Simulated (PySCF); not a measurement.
Level of theory: ωB97X-D3(BJ)/def2-TZVP // PBE0-D3(BJ)/def2-SVP (PySCF 2.14.0). All species are isolated molecules in the gas phase. One relaxed conformer stands for a flexible species; it need not be the lowest. Delta-SCF ions had no search for a lower state. Excitations are Tamm–Dancoff values on a coarser integration grid. The basis has no diffuse functions, so Rydberg states are missing or too high.

Reference species (SMILES): `C[N](C)[Ga]([N](C)C)[N](C)C` (neutral, multiplicity 1).

```json
{
  "vertical ionisation energy (Delta-SCF)": "7.77 eV",
  "HOMO–LUMO gap": "10.55 eV",
  "S1–T1 gap (TDA)": "0.29 eV"
}
```

Changed species: `C[N](C)[Ga]([I])[I]` (C–N–Ga–I torsion 0°) (2 of 3 N(CH3)2 replaced by I; the reference has 0 of 3 N(CH3)2 replaced by I).

Problem. What does the change do to the vertical ionisation energy (Delta-SCF), HOMO–LUMO gap and S1–T1 gap (TDA)?

Solution. the vertical ionisation energy (Delta-SCF) rises by 0.79 eV, to 8.56 eV; the HOMO–LUMO gap decreases by 1.04 eV, to 9.51 eV; the S1–T1 gap (TDA) goes up by 0.05 eV, to 0.34 eV.
